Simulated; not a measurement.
The gradient vanishes at this geometry of [H3O2]+.

```xyz
5

O      0.8012    -0.2087     0.4494
O     -0.4351     0.1055    -0.2597
H      1.2417    -0.7704    -0.2272
H     -0.4544     1.0934    -0.2995
H     -1.1534    -0.2200     0.3369
```
Charge +1, spin multiplicity 1.

### Question
Minimum or saddle, according to frozen-core CCSD(T)/def2-TZVP, restricted?

### Answer
Minimum. Modes (cm⁻¹): 425, 857, 1044, 1161, 1462, 1631 (the lowest ones).
